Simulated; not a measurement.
## Nudged elastic band run: ClH$_{6}$MgNO$_{2}$

Input:

```yaml
crystal:
  periodic: [false, false, false]
  atoms:
    - { symbol: Mg, position_ang: [-0.533655, -1.273332, -0.600347] }
    - { symbol: O, position_ang: [0.421045, -1.34156, 0.96778] }
    - { symbol: Cl, position_ang: [-1.737892, -2.462631, -2.043679] }
    - { symbol: H, position_ang: [0.097976, 1.203481, -0.294522] }
    - { symbol: "N", position_ang: [-0.331257, 0.766642, -1.125421] }
    - { symbol: H, position_ang: [0.868294, 0.23043, 1.35526] }
    - { symbol: O, position_ang: [0.91764, 1.213787, 1.32078] }
    - { symbol: H, position_ang: [0.698285, -2.04927, 1.537792] }
    - { symbol: H, position_ang: [0.281054, 0.941954, -1.914568] }
    - { symbol: H, position_ang: [-1.197682, 1.249739, -1.333683] }
    - { symbol: H, position_ang: [0.516191, 1.520759, 2.130708] }
basis:
  gaussian: { orbitals: def2-SVP }
hamiltonian:
  xc: { name: BHLYP }
  dispersion: d4
neb:
  order_check: false
  images: 8
  f_tol: 0.05
  max_iterations: 60
  climbing: false
  final_atoms:
    - { symbol: Mg, position_ang: [-0.6049031, -1.06693595, -0.8671428] }
    - { symbol: O, position_ang: [0.1391254, -1.23058831, 0.95858045] }
    - { symbol: Cl, position_ang: [-1.20568063, -3.00351735, -1.77507381] }
    - { symbol: H, position_ang: [0.53366302, 1.20244166, 0.24158971] }
    - { symbol: "N", position_ang: [-0.41039402, 0.88215425, -1.11282174] }
    - { symbol: H, position_ang: [0.56637115, -0.36431494, 1.24778363] }
    - { symbol: O, position_ang: [1.02705966, 1.10054503, 1.11948506] }
    - { symbol: H, position_ang: [0.43617072, -1.97122749, 1.47965651] }
    - { symbol: H, position_ang: [0.06513532, 1.21775352, -1.94274922] }
    - { symbol: H, position_ang: [-1.24486325, 1.45513755, -1.05456402] }
    - { symbol: H, position_ang: [0.69831472, 1.77855102, 1.70535625] }
  initial_path:
    images:
      - { positions_ang: [[-0.533655, -1.273332, -0.600347], [0.421045, -1.34156, 0.96778], [-1.737892, -2.462631, -2.043679], [0.097976, 1.203481, -0.294522], [-0.331257, 0.766642, -1.125421], [0.868294, 0.23043, 1.35526], [0.91764, 1.213787, 1.32078], [0.698285, -2.04927, 1.537792], [0.281054, 0.941954, -1.914568], [-1.197682, 1.249739, -1.333683], [0.516191, 1.520759, 2.130708]] }
      - { positions_ang: [[-0.64249291, -1.28620445, -0.61645574], [0.35906128, -1.3397158, 1.07351485], [-1.62379609, -2.55880256, -2.05861451], [0.15748784, 1.18513576, -0.24048609], [-0.35387136, 0.82495524, -1.12465182], [0.81741139, 0.14157319, 1.34184198], [0.94528078, 1.1691188, 1.25587542], [0.74265908, -2.01773987, 1.54312547], [0.24729745, 0.98879241, -1.92343525], [-1.18276204, 1.3631833, -1.28025596], [0.53372358, 1.52970299, 2.02964165]] }
      - { positions_ang: [[-0.75133083, -1.29907689, -0.63256449], [0.29707756, -1.33787159, 1.17924969], [-1.50970019, -2.65497412, -2.07355001], [0.21699968, 1.16679051, -0.18645018], [-0.37648573, 0.88326847, -1.12388263], [0.76652878, 0.05271637, 1.32842395], [0.97292156, 1.1244506, 1.19097084], [0.78703317, -1.98620974, 1.54845893], [0.21354091, 1.03563081, -1.93230249], [-1.16784208, 1.4766276, -1.22682892], [0.55125616, 1.53864697, 1.92857531]] }
      - { positions_ang: [[-0.86016874, -1.31194934, -0.64867323], [0.23509384, -1.33602739, 1.28498454], [-1.39560428, -2.75114569, -2.08848552], [0.27651153, 1.14844527, -0.13241426], [-0.39910009, 0.94158171, -1.12311345], [0.71564617, -0.03614044, 1.31500593], [1.00056235, 1.0797824, 1.12606626], [0.83140725, -1.9546796, 1.5537924], [0.17978436, 1.08246922, -1.94116974], [-1.15292212, 1.5900719, -1.17340188], [0.56878874, 1.54759096, 1.82750896]] }
      - { positions_ang: [[-0.96900666, -1.32482178, -0.66478197], [0.17311012, -1.33418319, 1.39071938], [-1.28150838, -2.84731725, -2.10342103], [0.33602337, 1.13010002, -0.07837835], [-0.42171446, 0.99989495, -1.12234426], [0.66476356, -0.12499726, 1.3015879], [1.02820313, 1.03511419, 1.06116168], [0.87578134, -1.92314947, 1.55912587], [0.14602782, 1.12930763, -1.95003699], [-1.13800216, 1.7035162, -1.11997484], [0.58632132, 1.55653495, 1.72644262]] }
      - { positions_ang: [[-0.97692311, -1.30188889, -0.69442595], [0.14178572, -1.321853, 1.38969721], [-1.22237378, -2.90741573, -2.07357601], [0.38443304, 1.12998454, -0.01881038], [-0.43050746, 1.01272964, -1.12094435], [0.63121658, -0.19108003, 1.28964608], [1.04036087, 1.02253175, 1.03879557], [0.84665753, -1.91447808, 1.55266637], [0.12203685, 1.15995202, -1.95316824], [-1.14324452, 1.72633827, -1.08896162], [0.60655729, 1.5851785, 1.67918131]] }
      - { positions_ang: [[-0.88391811, -1.24315065, -0.73760516], [0.14112064, -1.29903682, 1.28191802], [-1.21820049, -2.93144113, -1.99895046], [0.42174053, 1.14809882, 0.04628964], [-0.4254791, 0.98008579, -1.11891369], [0.61500522, -0.23438875, 1.27918047], [1.03703556, 1.04203507, 1.05896794], [0.74403583, -1.92866543, 1.5344139], [0.10781147, 1.1744024, -1.95056348], [-1.16864921, 1.65853809, -1.08036222], [0.62949665, 1.63352163, 1.68572505]] }
      - { positions_ang: [[-0.79091311, -1.18441242, -0.78078438], [0.14045556, -1.27622065, 1.17413883], [-1.21402721, -2.95546654, -1.92432491], [0.45904803, 1.1662131, 0.11138966], [-0.42045074, 0.94744195, -1.11688304], [0.59879387, -0.27769748, 1.26871485], [1.03371026, 1.06153839, 1.07914032], [0.64141413, -1.94285278, 1.51616144], [0.09358609, 1.18885277, -1.94795873], [-1.19405389, 1.59073791, -1.07176282], [0.65243601, 1.68186476, 1.69226878]] }
      - { positions_ang: [[-0.6979081, -1.12567418, -0.82396359], [0.13979048, -1.25340448, 1.06635964], [-1.20985392, -2.97949194, -1.84969936], [0.49635553, 1.18432738, 0.17648968], [-0.41542238, 0.9147981, -1.11485239], [0.58258251, -0.32100621, 1.25824924], [1.03038496, 1.08104171, 1.09931269], [0.53879243, -1.95704014, 1.49790897], [0.07936071, 1.20330315, -1.94535398], [-1.21945857, 1.52293773, -1.06316342], [0.67537537, 1.73020789, 1.69881251]] }
      - { positions_ang: [[-0.6049031, -1.06693595, -0.8671428], [0.1391254, -1.23058831, 0.95858045], [-1.20568063, -3.00351735, -1.77507381], [0.53366302, 1.20244166, 0.24158971], [-0.41039402, 0.88215425, -1.11282174], [0.56637115, -0.36431494, 1.24778363], [1.02705966, 1.10054503, 1.11948506], [0.43617072, -1.97122749, 1.47965651], [0.06513532, 1.21775352, -1.94274922], [-1.24486325, 1.45513755, -1.05456402], [0.69831472, 1.77855102, 1.70535625]] }
```

Run as:

```bash
$ dft run input.yaml --threads 2 --pin off --max-ram 3072MiB --backend cpu --events-out ev --progress --plain --runs-dir out
```

Output, in part (warnings, iteration lines, the closing report on the highest movable image, with atoms numbered from 0):

```
NEB end point (image 0): max|allowed force component| = 2.786e-2 eV/Å (the criterion of neb.relax_end_points is 1.000e-2)
NEB end point (image 9): max|allowed force component| = 1.702e-2 eV/Å (the criterion of neb.relax_end_points is 1.000e-2)
NEB iter   1: max|band force component| = 3.946e0 eV/Å  barrier→ = 2.2491 eV  barrier← = 1.5508 eV  Δτ_max = 0.2000 Å  (277 SCF iters)
NEB iter   2: max|band force component| = 1.451e0 eV/Å  barrier→ = 1.0826 eV  barrier← = 0.3843 eV  Δτ_max = 0.2000 Å  (251 SCF iters)
NEB iter   3: max|band force component| = 2.062e0 eV/Å  barrier→ = 1.0269 eV  barrier← = 0.3287 eV  Δτ_max = 0.0994 Å  (253 SCF iters)
NEB iter   4: max|band force component| = 8.458e-1 eV/Å  barrier→ = 0.8554 eV  barrier← = 0.1571 eV  Δτ_max = 0.1999 Å  (257 SCF iters)
NEB iter   5: max|band force component| = 1.280e0 eV/Å  barrier→ = 0.8355 eV  barrier← = 0.1373 eV  Δτ_max = 0.1000 Å  (250 SCF iters)
NEB iter   6: max|band force component| = 8.334e-1 eV/Å  barrier→ = 0.7967 eV  barrier← = 0.0984 eV  Δτ_max = 0.1001 Å  (252 SCF iters)
NEB iter   7: max|band force component| = 1.420e0 eV/Å  barrier→ = 0.7837 eV  barrier← = 0.0854 eV  Δτ_max = 0.0500 Å  (243 SCF iters)
NEB iter   8: max|band force component| = 5.824e-1 eV/Å  barrier→ = 0.7684 eV  barrier← = 0.0701 eV  Δτ_max = 0.1006 Å  (248 SCF iters)
NEB iter   9: max|band force component| = 4.748e-1 eV/Å  barrier→ = 0.7508 eV  barrier← = 0.0526 eV  Δτ_max = 0.0768 Å  (245 SCF iters)
NEB iter  10: max|band force component| = 2.200e-1 eV/Å  barrier→ = 0.7326 eV  barrier← = 0.0344 eV  Δτ_max = 0.0318 Å  (247 SCF iters)
NEB iter  11: max|band force component| = 1.066e-1 eV/Å  barrier→ = 0.7275 eV  barrier← = 0.0293 eV  Δτ_max = 0.0398 Å  (237 SCF iters)
NEB iter  12: max|band force component| = 6.104e-2 eV/Å  barrier→ = 0.7246 eV  barrier← = 0.0264 eV  Δτ_max = 0.0241 Å  (243 SCF iters)
NEB iter  13: max|band force component| = 4.068e-2 eV/Å  barrier→ = 0.7231 eV  barrier← = 0.0249 eV  Δτ_max = 0.0000 Å  (463 SCF iters)
Total energy: -23640.43505243 eV, -868.7699641143 hartree
Atom 0 at    -0.578447    -1.079388    -0.844141 Å, force    -0.013835     0.005572    -0.046928 eV/Å
Atom 1 at    -0.053796    -1.163637     1.059525 Å, force     0.004638    -0.020397     0.015949 eV/Å
Atom 2 at    -0.850359    -2.983541    -1.949914 Å, force    -0.011920    -0.023533     0.024536 eV/Å
Atom 3 at     0.557076     1.134041     0.126685 Å, force     0.090090     0.006725     0.132284 eV/Å
Atom 4 at    -0.486185     0.883286    -1.050550 Å, force    -0.030268     0.018983    -0.036470 eV/Å
Atom 5 at     0.487213    -0.318663     1.251157 Å, force    -0.034443    -0.091188     0.001142 eV/Å
Atom 6 at     1.145698     0.982656     0.960317 Å, force     0.034371     0.041942     0.010427 eV/Å
Atom 7 at     0.209061    -1.887362     1.621680 Å, force     0.014438    -0.010369    -0.016052 eV/Å
Atom 8 at    -0.169112     1.285328    -1.923306 Å, force    -0.020621    -0.001441    -0.041663 eV/Å
Atom 9 at    -1.308500     1.419903    -0.799020 Å, force    -0.019789     0.012625    -0.027370 eV/Å
Atom 10 at     1.047350     1.727374     1.547669 Å, force    -0.012662     0.061080    -0.015855 eV/Å
Dipole moment:     0.051912     0.706529     0.837736 e Å
```

The forces met the threshold. No image climbed, so the highest image needn't sit at the top of the path. The orbitals stay closed-shell, which can raise the energy where a bond breaks towards radicals; this wasn't checked here.

Final band (atoms are numbered from 1 in the order of the input):

```json
{"image": "0", "path coordinate (Å)": "0.00", "energy (kcal/mol)": "0.0", "H4–N5 (Å)": "1.03", "H6–O7 (Å)": "0.99", "O2–H6 (Å)": "1.68"}
{"image": "1", "path coordinate (Å)": "0.42", "energy (kcal/mol)": "0.0", "H4–N5 (Å)": "1.03", "H6–O7 (Å)": "0.98", "O2–H6 (Å)": "1.68"}
{"image": "2", "path coordinate (Å)": "0.83", "energy (kcal/mol)": "0.1", "H4–N5 (Å)": "1.03", "H6–O7 (Å)": "0.98", "O2–H6 (Å)": "1.68"}
{"image": "3", "path coordinate (Å)": "1.25", "energy (kcal/mol)": "0.3", "H4–N5 (Å)": "1.03", "H6–O7 (Å)": "0.99", "O2–H6 (Å)": "1.67"}
{"image": "4", "path coordinate (Å)": "1.66", "energy (kcal/mol)": "0.9", "H4–N5 (Å)": "1.04", "H6–O7 (Å)": "0.99", "O2–H6 (Å)": "1.64"}
{"image": "5", "path coordinate (Å)": "2.08", "energy (kcal/mol)": "3.9", "H4–N5 (Å)": "1.05", "H6–O7 (Å)": "1.01", "O2–H6 (Å)": "1.52"}
{"image": "6", "path coordinate (Å)": "2.49", "energy (kcal/mol)": "16.6", "H4–N5 (Å)": "1.21", "H6–O7 (Å)": "1.18", "O2–H6 (Å)": "1.23"}
{"image": "7", "path coordinate (Å)": "2.91", "energy (kcal/mol)": "16.7", "H4–N5 (Å)": "1.59", "H6–O7 (Å)": "1.49", "O2–H6 (Å)": "1.02"}
{"image": "8", "path coordinate (Å)": "3.32", "energy (kcal/mol)": "16.2", "H4–N5 (Å)": "1.68", "H6–O7 (Å)": "1.55", "O2–H6 (Å)": "1.01"}
{"image": "9", "path coordinate (Å)": "3.74", "energy (kcal/mol)": "16.1", "H4–N5 (Å)": "1.68", "H6–O7 (Å)": "1.54", "O2–H6 (Å)": "1.01"}
```

Run time: 4.1 min on 2 threads of Intel(R) Xeon(R) Platinum 8488C (Sapphire Rapids), with other jobs on the host, peak memory 0.25 GiB.
